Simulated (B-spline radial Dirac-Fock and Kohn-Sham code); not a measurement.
## Magnetic form factor of the 5f shell of Md²⁺

System: Md²⁺ in the configuration [Rn] 5f13.

These are calculated numbers from a B-spline atomic structure program; the model is configuration-average Dirac-Fock orbitals. ⟨j_K⟩ is the integral of the 5f radial density with the spherical Bessel function j_K(4πsr), s = sin θ/λ.

Hund's rules give S = 1/2, L = 3, J = 7/2 for 5f13, so g = 1.143, and the dipole approximation is F = ⟨j0⟩ + C₂⟨j2⟩ with C₂ = (2 − g)/g = 0.750.

```tsv
s (Å⁻¹)	⟨j0⟩	⟨j2⟩	⟨j4⟩	⟨j6⟩	F (dipole)
0	1.0000	0.0000	0.0000	0.0000	1.0000
0.04	0.9838	0.0064	0.0000	0.0000	0.9887
0.06	0.9641	0.0142	0.0001	0.0000	0.9748
0.07	0.9516	0.0191	0.0002	0.0000	0.9659
0.09	0.9216	0.0307	0.0005	0.0000	0.9446
0.12	0.8659	0.0515	0.0015	0.0000	0.9046
0.15	0.8004	0.0751	0.0034	0.0001	0.8567
0.19	0.7034	0.1077	0.0075	0.0005	0.7842
0.24	0.5769	0.1457	0.0156	0.0014	0.6861
0.31	0.4086	0.1861	0.0313	0.0043	0.5482
0.4	0.2316	0.2101	0.0551	0.0110	0.3891
0.51	0.0874	0.2019	0.0817	0.0229	0.2388
0.65	-0.0002	0.1569	0.1023	0.0399	0.1174
0.84	-0.0204	0.0838	0.1030	0.0582	0.0425
1.07	0.0033	0.0229	0.0772	0.0659	0.0205
1.37	0.0252	-0.0036	0.0364	0.0554	0.0225
```

Radial moments of the shell: ⟨r²⟩ = 1.385, ⟨r⁴⟩ = 4.177, ⟨r⁶⟩ = 25.84 in powers of bohr.
